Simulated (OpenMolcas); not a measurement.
Pa4+ with 7 ligands (chloride) in pentagonal bipyramidal coordination (D5h). A charge of +0.429 e stands 2.6 Å behind each ligand. Ligand basis ANO-RCC-VDZP.

```yaml
Program: OpenMolcas
Method: CASSCF
Basis: ANO-RCC-VTZP [9s8p6d4f2g1h]
Scalar_Hamiltonian: DKH2, point nucleus
Active_space: 1 electron in 7 orbitals (5f)
State_averaging: 2S+1 = 2 odd, 7 roots
Spin-orbit_coupling: state interaction with AMFI integrals over the reference wave functions
```

All ligands move together. At R = 2.65 Å the width of the lowest J multiplet is 1351 cm-1, and at R = 2.85 Å it is 1153 cm-1.

Q: A third run gives 1278 cm-1. What distance was it run at?

A: With a power law R^-n the two known points give n = -ln(1153 / 1351) / ln(2.85 / 2.65) = 2.18. Then R = 2.65 × (1351 / 1278)^(1/2.18) = 2.718 Å. The run was at 2.73 Å, so the estimate is off by -0.012 Å.

No measured value stands beside these numbers; the geometry is a model, was not optimised and need not be the one that this ion takes.

Run times: 3 timed runs behind this (inputs of 8 atoms) took 4.2 to 5.2 min of wall time each, on one thread of Arm Neoverse V1 or Arm Neoverse V2. Launch command: `OMP_NUM_THREADS=1 MOLCAS_MEM=2457 MOLCAS_PROJECT=a pymolcas a.inp > a.log`. The hosts were shared with other jobs.
